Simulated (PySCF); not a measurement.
## Two-component Hartree-Fock for Md⁶⁴⁺ (mendelevium, charge +64)

Start: [Kr] 4d1; 4d3/2 filled at m_j = +3/2. Calculated with PySCF 2.14 in an uncontracted even-tempered set (15 s from 12 bohr⁻², ratio 2.8; 14 p from 16 bohr⁻², ratio 2.8; 9 d from 16 bohr⁻², ratio 2.8; 3 f from 56 bohr⁻², ratio 3): generalised Hartree-Fock with the X2C-1e Hamiltonian and a Gaussian nucleus; one run each with spin-orbit coupling (SO) switched off, then screened by Boettger's factors.

```
spinor shell  electrons  ε, spin-free (eV)  ε, screened SO (eV)  weight of nominal j (screened SO)  rms radius, screened SO (bohr)
       1s1/2          2          -150496.1            -150345.0                              1.000                          0.0131
       2s1/2          2           -32559.5             -32508.8                              1.000                          0.0533
       2p1/2          2           -26933.7             -31571.2                              1.000                          0.0442
       3s1/2          2           -11305.2             -11286.7                              1.000                           0.135
       3p1/2          2            -9739.2             -10871.3                              1.000                           0.128
       3p3/2          4            -9739.2              -9349.0                              1.000                           0.148
       3d3/2          4            -8567.9              -8737.8                              1.000                           0.127
       3d5/2          6            -8567.9              -8441.3                              1.000                           0.132
       4s1/2          2            -5318.2              -5311.6                              1.000                           0.283
       4p1/2          2            -4757.0              -5135.7                              1.000                           0.275
       4p3/2          4            -4757.0              -4623.6                              1.000                           0.301
       4d3/2          1            -4312.4              -4370.1                              1.000                           0.288
```

Where does 2p3/2 lie, and what is the 2p spin-orbit splitting (screened SO)?

At -25409.1 eV, 6162.0 eV above 2p1/2.

```csv
quantity,spin-free,screened SO
E (hartree),-32109.65912,-32278.18393
M_J,3/2,3/2
⟨J²⟩,4.113,3.750
⟨L²⟩,6.000,6.335
⟨S²⟩,0.750,1.084
```

Each row is a mean over spinors that exchange with the open shell spreads, by up to 19.837 eV (4p1/2).

Breit and QED terms are absent; they matter most for the inner s and p1/2 levels.

Densities and radii are taken from the X2C orbitals without a picture-change correction, which distorts them close to the nucleus.

Without spin-orbit coupling the j labels of p, d and f shells carry no meaning; the spin-free column gives the mean over the occupied spinors of each nl shell, and its ⟨J²⟩ belongs to a mixture of degenerate components.
